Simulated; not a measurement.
Nd4+, configuration [Kr] 4d10 4f2.5 5s2 5p5.5 (fractional occupations, a model configuration). All-electron calculation, scalar-relativistic Kohn-Sham, LDA (Slater exchange, Perdew-Wang correlation), spin-polarised, spherical densities, point nucleus; open shells are filled with parallel spins first (spin-orbit coupling, left out, can overturn this in heavy ions). Program: a radial shooting solver on a logarithmic mesh with Libxc functionals.

Unscreened Slater integrals over Kohn-Sham orbitals (eV). They are taken over the spin-up orbitals. Empty in this configuration: 5d.

\begin{tabular}{lr}
integral & value \\ \hline
F0(4f,4f) & 27.377 \\
F2(4f,4f) & 13.043 \\
F4(4f,4f) & 8.1864 \\
F6(4f,4f) & 5.8899 \\
F0(4f,5p) & 18.298 \\
F2(4f,5p) & 6.6931 \\
G2(4f,5p) & 3.5243 \\
G4(4f,5p) & 2.7543 \\
F0(4f,5s) & 20.094 \\
G3(4f,5s) & 4.0032 \\
F0(4f,4d) & 30.559 \\
F2(4f,4d) & 14.650 \\
F4(4f,4d) & 9.3475 \\
G1(4f,4d) & 17.316 \\
G3(4f,4d) & 10.843 \\
G5(4f,4d) & 7.6584 \\
F0(4f,5d) & 14.790 \\
F2(4f,5d) & 4.3464 \\
F4(4f,5d) & 2.2424 \\
G1(4f,5d) & 2.0705 \\
G3(4f,5d) & 1.7445 \\
G5(4f,5d) & 1.3490 \\
F0(5p,5p) & 15.445 \\
F2(5p,5p) & 8.3847 \\
F0(5p,5s) & 16.329 \\
G1(5p,5s) & 11.032 \\
F0(5p,4d) & 19.166 \\
F2(5p,4d) & 5.6667 \\
G1(5p,4d) & 1.6262 \\
G3(5p,4d) & 1.5928 \\
F0(5p,5d) & 13.270 \\
F2(5p,5d) & 6.7336 \\
G1(5p,5d) & 8.0303 \\
G3(5p,5d) & 5.0332 \\
F0(5s,5s) & 17.445 \\
F0(5s,4d) & 21.240 \\
G2(5s,4d) & 2.3731 \\
F0(5s,5d) & 13.755 \\
G2(5s,5d) & 5.3366 \\
F0(4d,4d) & 34.976 \\
F2(4d,4d) & 17.792 \\
F4(4d,4d) & 11.903 \\
F0(4d,5d) & 15.268 \\
F2(4d,5d) & 3.4244 \\
F4(4d,5d) & 1.5058 \\
G0(4d,5d) & 0.78911 \\
G2(4d,5d) & 0.95271 \\
G4(4d,5d) & 0.78922 \\
F0(5d,5d) & 11.915 \\
F2(5d,5d) & 6.3908 \\
F4(5d,5d) & 4.3145 \\
\end{tabular}

Derived for the open shells (J is the average intra-shell exchange parameter used in DFT+U). 4f: F4/F2 = 0.628, F6/F2 = 0.452, J = (286 F2 + 195 F4 + 250 F6)/6435 = 1.057 eV. 5p: J = F2/5 = 1.677 eV.

The calculation behind this needed 0.29 s on one thread (processor not recorded).
